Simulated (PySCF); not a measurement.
Below is a simulated gas-phase C 1s photoelectron spectrum of B(NCMe)H3 (`[H]B([H])([H])<-N#CC`).

Every computed line was given a Gaussian of 0.5 eV full width at half maximum and an area set by the number of equivalent atoms; the highest printed point is 100. Computed, not measured: delta-SCF UKS SCAN, pcX-2 on the ionised atom, pcseg-1 elsewhere, spin-free X2C (PySCF 2.14.0).

```tsv
binding energy (eV)	intensity
292.3	0
292.4	1
292.5	3
292.6	10
292.7	23
292.8	42
292.9	66
293.0	87
293.1	100
293.2	100
293.3	88
293.4	67
293.5	44
293.6	24
293.7	10
293.8	4
293.9	1
294.0	0
```

Task: Count the maxima, the lines and the sites behind this envelope.

Result: The curve has 1 maximum (at 293.2 eV). Under it lie 2 lines from 2 inequivalent carbon sites. At this width some lines have no maximum of their own.

Task: Decompose the envelope and assign each component. Bonds: B1–N2, N2–C3, C3–C4. Hydrogens: H8, H9, H10 on B1; H5, H6, H7 on C4.

Result: 
```csv
position (eV),relative area,line,atoms,environment
293.01,1,C 1s,C3,carbon bonded to C and N
293.29,1,C 1s,C4,carbon bonded to C and 3 H
```

Task: Above which line width would these two lines show one maximum?

Result: Two equal Gaussians merge once their distance is under 2σ = FWHM/1.177. With 0.28 eV between them that is a full width over 0.33 eV.

The listed C 1s values span 0.28 eV, from C3 (bonded to N and C) to C4 (bonded to C and 3 H).

Shake-up satellites, vibrational structure and lifetime widths aren't simulated. Isolated species at its PBE0-D3(BJ)/def2-SVP geometry, gas phase.

Time and hardware: the PySCF run behind this (10 atoms in its input) took 18 s of wall time on one thread (processor not recorded).
